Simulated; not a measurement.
Reactions of BF₂H₅Si₂, SMILES `B[Si](F)(F)[SiH3]`.

Isolated molecules relaxed with PBE0-D4/def2-TZVP; ΔE leaves out vibrations. CBS: MP2 limit from def2 TZ/QZ plus the TZ coupled-cluster correction, frozen cores. This one scheme is used for every species. DFT in def2-TZVPP. For Ga outer-core shells are correlated without core-valence functions, which leaves a few kJ/mol of doubt a bond. Scalar relativity is left out up to krypton. One conformer a species, not always the lowest.

```
                                                                        reaction  CCSD(T)/CBS(def2) (kJ/mol)
                           `B[Si](F)(F)[SiH3]` + H–F → `F[Si](F)(F)[SiH3]` + BH₃                        -184
`B[Si](F)(F)[SiH3]` + `O[Si](Cl)(Cl)Cl` → `[SiH3]O[Si](Cl)(Cl)Cl` + `B[SiH](F)F`                        -115
                       `B[Si](F)(F)[SiH3]` + `C=C` → `C=C[Si](F)(F)[SiH3]` + BH₃                         -36
                      `B[Si](F)(F)[SiH3]` + `CCCO` → `BOCCC` + `F[SiH](F)[SiH3]`                        -182
                          `B[Si](F)(F)[SiH3]` + HCl → `F[Si](F)([SiH3])Cl` + BH₃                           ?
                                  `B[Si](F)(F)[SiH3]` + H₂ → `B[SiH](F)F` + SiH₄                         -29
       `B[Si](F)(F)[SiH3]` + `[OH][GaH][F]` → `[F][GaH][O][SiH3]` + `B[SiH](F)F`                           ?
                               `B[Si](F)(F)[SiH3]` + H–F → `B[Si](F)(F)F` + SiH₄                        -173
         `B[Si](F)(F)[SiH3]` + `[NH2][AlH2]` → `B[NH][AlH2]` + `F[SiH](F)[SiH3]`                           ?
                           `B[Si](F)(F)[SiH3]` + CH₄ → `B[Si](C)(F)[SiH3]` + H–F                         138
```

Problem. Fill in the missing values. (Best estimate.)

Solution. Computed: `B[Si](F)(F)[SiH3]` + HCl → `F[Si](F)([SiH3])Cl` + BH₃: -134.5 kJ/mol; `B[Si](F)(F)[SiH3]` + `[OH][GaH][F]` → `[F][GaH][O][SiH3]` + `B[SiH](F)F`: -113.1 kJ/mol; `B[Si](F)(F)[SiH3]` + `[NH2][AlH2]` → `B[NH][AlH2]` + `F[SiH](F)[SiH3]`: -156.6 kJ/mol.

Largest T1 diagnostic: 0.015, for `[OH][GaH][F]`.

Wall-clock times of runs on species here (2 to 14 atoms): PBE0-D4/def2-TZVPP single point (23 runs), 0.05 to 6 s each on 2 to 4 threads, plus one NVIDIA H100 GPU for 2 of the runs; PBE0-D4/def2-TZVP vibrational analysis (19 runs), 0.15 s to 2.7 min each on 2 to 4 threads, plus one NVIDIA H100 GPU for one of the runs. They ran on various AMD EPYC and Arm Neoverse processors (where recorded). Some hosts and some GPUs were shared with other jobs. The program was a development build.
